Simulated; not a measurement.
Reactions of `O[SiH2]C(F)F`.

Computed with an electronic-structure code on PBE0-D4/def2-TZVP structures; ΔE is electronic, products minus reactants. CBS: MP2 limit from def2 TZ/QZ plus the TZ coupled-cluster correction, frozen cores. This one scheme is used for every species, atoms too. DFT in def2-TZVPP. Open shells (•) are unrestricted, without spin–orbit coupling. Spin–orbit coupling would lower the free atoms: a little for C, F, O, Si. def2 core potentials past Kr. Bonds to I are less sure, by a few kJ/mol each and by 10 to 20 or more in all where they break to atoms, as the def2 sets lack core-valence functions. One conformer a species, not always the lowest.

| reaction | B2PLYP (kJ/mol) | PBE0-D4 (kJ/mol) | PBE-D4 (kJ/mol) |
| --- | --- | --- | --- |
| `O[SiH2]C(F)F` → `OC(F)F` + `[SiH2]` | 305 | 308 | 302 |
| `O[SiH2]C(F)F` + `CC[SiH3]` → `FC(F)[SiH2][SiH3]` + ethanol | 165 | 146 | 138 |
| `O[SiH2]C(F)F` + `OCS` → `O[SiH2]OCS` + difluoromethane | -153 | -148 | -142 |
| `O[SiH2]C(F)F` → `C[Si](O)(F)F` | -503 | -488 | -471 |
| `O[SiH2]C(F)F` + `C[SiH](C)I` → `C[SiH2]C(F)F` + `C[SiH](O)I` | -5 | -6 | -7 |
| `O[SiH2]C(F)F` → C• + 2 F• + 4 H• + O• + Si• | 3220 | 3234 | 3324 |
| `O[SiH2]C(F)F` → `F[C]F` + silanol | 241 | 264 | 255 |
| `O[SiH2]C(F)F` + CH₄ → `C[SiH2]C(F)F` + H₂O | 102 | 88 | 86 |
| `O[SiH2]C(F)F` → difluoromethane + `O[SiH]` | 149 | 164 | 155 |

Question: Give the CCSD(T)/CBS values in the same order. (Best estimate.)

Answer: The calculation gave: 310, 165, -153, -512, -3, 3268, 246, 93, 156 kJ/mol.

Largest T1 diagnostic: 0.017, for `F[C]F`.

Wall times of runs on species here (3 to 11 atoms): PBE-D4/def2-TZVPP single point (18 runs), 0.25 to 2.8 s each; PBE0-D4/def2-TZVPP single point (18 runs), 0.2 to 3.5 s each; PBE0-D4/def2-TZVP vibrational analysis (13 runs), 0.8 s to 2.9 min each; CCSD(T)/def2-TZVPP single point (18 runs), 0.3 s to 3.8 min each. They ran on 2 to 4 threads of various AMD EPYC, Arm Neoverse and Intel Xeon processors (where recorded). Some hosts were shared, so the times are rough. The program was a development build.
